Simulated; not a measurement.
Task: These are the eigenvalues of the occupied orbitals of an atom or ion with whole-number occupations (eV). Calculated with a radial shooting solver on a logarithmic mesh with Libxc functionals: scalar-relativistic Kohn-Sham, PBE, spin-polarised, spherical densities, finite nucleus; Fermi nuclear charge, rms radius of each element as measured or else 0.836 A^(1/3) + 0.57 fm.

1s: -106074.8
2s: -25040.66
2p: -22366.20

Which element is it, and in what charge state? The configuration may be excited. Open shells, if any, are filled with parallel spins first.

Result: Z = 86, radon, charge +76: Rn76+ in [Ne]. The list shows which subshells hold electrons but not how many an open one holds; the 1s level, -3898.2 hartree, gives Z - s = 88.3 by -(Z - s)^2/2, which with screening and relativity narrows Z to a few neighbours, and the depths of the outer levels then fix element, charge and occupations together.

The calculation behind this took 0.07 s on one thread (processor not recorded).
